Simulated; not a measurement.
Es, 99 electrons, occupied as [Rn] 5f11 6d1 7s1 (not the ground configuration). Calculated with a radial shooting solver on a logarithmic mesh with Libxc functionals: Dirac Kohn-Sham, PBE, spin-unpolarised, spherical densities, point nucleus; open shells fill j = l - 1/2 first.

Spin-orbit splittings of the eigenvalues, e(l+1/2) - e(l-1/2), with zeta = 2 splitting/(2l+1) and mean radii in bohr:

[
 {"shell": "2p", "occ.": "6", "splitting (eV)": "5558", "zeta (eV)": "3705", "<r> j=l-1/2": "0.04023", "<r> j=l+1/2": "0.05148"},
 {"shell": "3p", "occ.": "6", "splitting (eV)": "1305", "zeta (eV)": "870.2", "<r> j=l-1/2": "0.1228", "<r> j=l+1/2": "0.1430"},
 {"shell": "3d", "occ.": "10", "splitting (eV)": "252.3", "zeta (eV)": "100.9", "<r> j=l-1/2": "0.1227", "<r> j=l+1/2": "0.1285"},
 {"shell": "4p", "occ.": "6", "splitting (eV)": "352.7", "zeta (eV)": "235.2", "<r> j=l-1/2": "0.2808", "<r> j=l+1/2": "0.3193"},
 {"shell": "4d", "occ.": "10", "splitting (eV)": "62.85", "zeta (eV)": "25.14", "<r> j=l-1/2": "0.3133", "<r> j=l+1/2": "0.3243"},
 {"shell": "4f", "occ.": "14", "splitting (eV)": "17.34", "zeta (eV)": "4.955", "<r> j=l-1/2": "0.3076", "<r> j=l+1/2": "0.3129"},
 {"shell": "5p", "occ.": "6", "splitting (eV)": "90.44", "zeta (eV)": "60.29", "<r> j=l-1/2": "0.5964", "<r> j=l+1/2": "0.6776"},
 {"shell": "5d", "occ.": "10", "splitting (eV)": "13.38", "zeta (eV)": "5.352", "<r> j=l-1/2": "0.7428", "<r> j=l+1/2": "0.7708"},
 {"shell": "5f", "occ.": "11", "splitting (eV)": "1.769", "zeta (eV)": "0.5055", "<r> j=l-1/2": "1.146", "<r> j=l+1/2": "1.202"},
 {"shell": "6p", "occ.": "6", "splitting (eV)": "13.67", "zeta (eV)": "9.112", "<r> j=l-1/2": "1.434", "<r> j=l+1/2": "1.725"},
 {"shell": "6d", "occ.": "1", "splitting (eV)": "0.3347", "zeta (eV)": "0.1339", "<r> j=l-1/2": "4.012", "<r> j=l+1/2": "4.851"}
]

Time and hardware: the calculation behind this took 0.36 s of wall time on one thread (processor not recorded).
